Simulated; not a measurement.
Mt, configuration [Rn] 5f14 6d6.75 7s2 7p0.25 (fractional occupations, a model configuration). Calculated with a radial shooting solver on a logarithmic mesh with Libxc functionals: scalar-relativistic Kohn-Sham, LDA (Slater exchange, Perdew-Wang correlation), spin-polarised, spherical densities, finite nucleus; open shells are filled with parallel spins first (spin-orbit coupling, left out, can overturn this in heavy ions); Fermi nuclear charge, rms radius 6.02 fm (estimated from 0.836 A^(1/3) + 0.57 fm).

Unscreened Slater integrals over Kohn-Sham orbitals (eV). They are taken over the spin-up orbitals.

integral,value
"F0(7p,7p)",5.5298
"F2(7p,7p)",2.8780
"F0(7p,6d)",6.9645
"F2(7p,6d)",2.2061
"G1(7p,6d)",1.2432
"G3(7p,6d)",0.89932
"F0(7p,7s)",6.6661
"G1(7p,7s)",2.9936
"F0(6d,6d)",12.702
"F2(6d,6d)",6.6184
"F4(6d,6d)",4.3773
"F0(6d,7s)",10.472
"G2(6d,7s)",3.8428
"F0(7s,7s)",9.3317

Derived for the open shells (J is the average intra-shell exchange parameter used in DFT+U). 6d: Racah B = F2/49 - 5 F4/441 = 0.08544 eV, C = 35 F4/441 = 0.3474 eV, C/B = 4.07, F4/F2 = 0.661, J = (F2 + F4)/14 = 0.7854 eV. 7p: J = F2/5 = 0.5756 eV.

Time and hardware: the run behind this needed 0.37 s of wall time on one thread (processor not recorded).
